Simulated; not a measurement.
Input (revPBE/def2-TZVPD):

Input:
```yaml
crystal:
  periodic: [false, false, false]
  atoms:
    - {symbol: B, position_ang: [-0.80953461, 0.63653466, -1.11672204]}
    - {symbol: O, position_ang: [-0.53337405, 1.96334539, -0.84866230]}
    - {symbol: H, position_ang: [0.05058248, 2.10885329, -0.08732984]}
    - {symbol: Se, position_ang: [0.21466719, -0.62660416, 0.32960015]}
    - {symbol: H, position_ang: [0.96539856, 0.30625160, 1.25383317]}
basis:
  gaussian:
    orbitals: def2-TZVPD
hamiltonian:
  xc: {name: revPBE}
total_charge: -1
output: {forces: true}
```

Output:

```
WARN dft: RAYON_NUM_THREADS=1 ignored (pool sized by the plan → 1); use --threads N
Functional definition: revPBE
integrals: 0.06 GiB planned
874 factors; their error is unknown
mean field: 0.49 GiB planned
mean field evaluation 1: about -68100.1211 eV, gradient 2.3e1 eV
mean field evaluation 2: about -68091.1522 eV, gradient 4.9e1 eV
mean field evaluation 4: about -68101.1926 eV, gradient 2.7e0 eV
mean field evaluation 8: about -68101.2224 eV, gradient 6.0e-2 eV
mean field evaluation 16: about -68101.2073 eV, gradient 4.8e-5 eV
mean field -68101.20727171 eV, -2502.6732065790 hartree, gradient 5.9e-6 eV, S^2 0.000000; 0 other end points of the search recorded, 0 dependent functions left out
the calculation of the forces begins
reference -68101.20731785 eV, -2502.6732082749 hartree; 25, 25 occupied and 127, 127 virtual orbitals, 874 factors
Total energy: -68101.20731785 eV, -2502.6732082749 hartree
Atom 0 at    -0.809535     0.636535    -1.116722 Å, force     0.148018    -0.442763     0.228050 eV/Å
Atom 1 at    -0.533374     1.963345    -0.848662 Å, force    -0.330907     0.424310    -0.468474 eV/Å
Atom 2 at     0.050582     2.108853    -0.087330 Å, force     0.307679     0.084989     0.400527 eV/Å
Atom 3 at     0.214667    -0.626604     0.329600 Å, force    -0.217970    -0.248184    -0.270003 eV/Å
Atom 4 at     0.965399     0.306252     1.253833 Å, force     0.093180     0.181648     0.109900 eV/Å
Dipole moment:     0.547757     0.086145     0.717818 e Å
```
